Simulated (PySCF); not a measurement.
C3H8Si (SMILES C=C[SiH2]C), singlet, geometry from GFN2-xTB. Base run: CASSCF(6,6)/STO-3G (PySCF).

The PySCF input:
```python
from pyscf import gto, scf, mcscf
import numpy

mol = gto.M(
    atom='''
Si    0.476955   -0.413829    0.474569
C     1.929812    0.218093   -0.574542
C    -1.129989   -0.048857   -0.439849
C    -2.143436    0.648106    0.048646
H     0.603731   -1.867510    0.658795
H     0.470411    0.252972    1.781937
H     1.865520    1.290451   -0.737781
H     2.879658    0.015378   -0.088771
H     1.951792   -0.261306   -1.549382
H    -1.224698   -0.444041   -1.445680
H    -3.048514    0.836226   -0.510229
H    -2.113590    1.067393    1.041617
''',
    basis='sto-3g',
    charge=0,
    spin=0,
    verbose=3,
)

mf = scf.RHF(mol)
mf.kernel()
mc = mcscf.CASSCF(mf, 6, 6)
mc.fix_spin_(ss=0.0)
mc.kernel()
occ = numpy.linalg.eigvalsh(mc.fcisolver.make_rdm1(mc.ci, mc.ncas, mc.nelecas))[::-1]
ss = mc.fcisolver.spin_square(mc.ci, mc.ncas, mc.nelecas)[0]
print('natural occupations', occ.round(4), ' <S^2>', round(ss, 4))
```

Variants of this job, named by their change:

```json
[
 {"change": "base", "ΔE vs base (mEh)": "0.000", "natural occupations": "1.98 1.98 1.88 0.12 0.02 0.02", "<S^2> of the state": "0.00"},
 {"change": "correction = SC-NEVPT2", "ΔE vs base (mEh)": "-157.9", "natural occupations": "1.98 1.98 1.88 0.12 0.02 0.02", "<S^2> of the state": "0.00"},
 {"change": "active space = 6 electrons, 7 orbitals", "ΔE vs base (mEh)": "[?]", "natural occupations": "[?]", "<S^2> of the state": "0.00"},
 {"change": "state_average = 2 states", "ΔE vs base (mEh)": "[?]", "natural occupations": "-", "<S^2> of the state": "-"},
 {"change": "conv_tol = 1e-5", "ΔE vs base (mEh)": "0.000", "natural occupations": "1.98 1.98 1.88 0.12 0.02 0.02", "<S^2> of the state": "0.00"},
 {"change": "solver = newton", "ΔE vs base (mEh)": "0.000", "natural occupations": "1.98 1.98 1.88 0.12 0.02 0.02", "<S^2> of the state": "0.00"},
 {"change": "fix_spin_ = off", "ΔE vs base (mEh)": "0.000", "natural occupations": "1.98 1.98 1.88 0.12 0.02 0.02", "<S^2> of the state": "0.00"},
 {"change": "active space = 4 electrons, 5 orbitals", "ΔE vs base (mEh)": "[?]", "natural occupations": "[?]", "<S^2> of the state": "0.00"},
 {"change": "orbitals = fixed (CASCI); correction = SC-NEVPT2", "ΔE vs base (mEh)": "-157.2", "natural occupations": "1.99 1.99 1.90 0.10 0.01 0.01", "<S^2> of the state": "0.00"},
 {"change": "active space = 6 electrons, 4 orbitals", "ΔE vs base (mEh)": "29.374", "natural occupations": "2.00 2.00 1.89 0.12", "<S^2> of the state": "0.00"},
 {"change": "active space = 4 electrons, 3 orbitals", "ΔE vs base (mEh)": "29.706", "natural occupations": "2.00 1.88 0.12", "<S^2> of the state": "0.00"}
]
```

Problem. What belongs in the gaps?

Solution. 
- active space = 6 electrons, 7 orbitals, ΔE vs base (mEh): -15.563
- active space = 6 electrons, 7 orbitals, natural occupations: 1.98 1.98 1.89 0.11 0.02 0.02 0.00
- state_average = 2 states, ΔE vs base (mEh): 7.188
- active space = 4 electrons, 5 orbitals, ΔE vs base (mEh): 4.272
- active space = 4 electrons, 5 orbitals, natural occupations: 1.98 1.90 0.10 0.02 0.00

Active orbitals are taken around the Fermi level unless the row says otherwise; CASSCF can end in different local minima, and two programs can end on different orbitals. State-averaged rows give the lowest state.
